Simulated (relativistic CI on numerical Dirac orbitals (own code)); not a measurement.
**Hyperfine structure of Pa LXXV, mass number 231**

Computed by Dirac-Coulomb-Breit CI, orbitals from a KLI potential per configuration, QED by a radiative potential, unscaled Slater integrals (own radial code, finite nucleus).

Configuration list (outside the closed core [Ne]): 3s²3p⁵, 3s²3p⁴3d, 3s3p⁶, 3s3p⁵3d, 3s3p⁴3d², 3p⁶3d, 3s²3p³3d4p, 3s²3p⁴4s, 3s3p⁴3d4s, 3p⁶4s, 3s²3p⁴4p, 3p⁶4p, 3s²3p³3d², 3s²3p²3d³, 3s3p³3d³, 3s²3p²3d²4s, 3s²3p²3d²4p. Double excitations out of closed p, d and f shells are left out; levels of such configurations are missing from the list, as are those of other unlisted configurations, and high levels can miss mixing partners.

Nuclear spin I = 3/2, μ = 1.99 μN, Q = -1.72 b (tables of Stone and Pyykkö). The electronic factors are computed for point nuclear moments, without core polarisation or the Bohr-Weisskopf and QED corrections.

```csv
Level,E (Ry),A (GHz),B (GHz)
3s²3p⁵ ²P°3/2,0.0000,587.5,1610
3s²3p⁴3d ⁴P1/2,23.4247,879.5,
3s²3p⁴3d ²D3/2,25.5064,338.2,-1040
3s²3p⁴3d ⁴F9/2,38.1288,331.7,-384
3s²3p⁴3d ²P1/2,39.0126,-461.3,
3s²3p⁴3d ²D5/2,40.9749,169.2,-1910
3s²3p⁴3d ²D5/2,42.0178,243,1570
```

Levels with J = 0, under 50 % of one LS term, or S terms without an open s electron are left out. Small factors come from cancelling terms and can be off by tens of per cent or more.

At this charge energies of transitions that change n are usually good to better than 1 %, and those within a shell (Δn = 0) to a few per cent.

Question: Give the hyperfine levels of 3s²3p⁵ ²P°3/2 relative to its centre of gravity.

Answer: With K = F(F + 1) − I(I + 1) − J(J + 1), E = AK/2 + B[¾K(K + 1) − I(I + 1)J(J + 1)]/[2I(2I − 1)J(2J − 1)]: F = 0: -187.8, F = 1: -1213, F = 2: -1650, F = 3: 1725 GHz.

LS names give the leading component of a level, which can be under half, so a name can repeat, a term be missing and a line seem to break the LS rules.

Timing: the run behind this took 2.1 s of wall time on one thread of Arm Neoverse N1. The host was shared, so the time is rough.
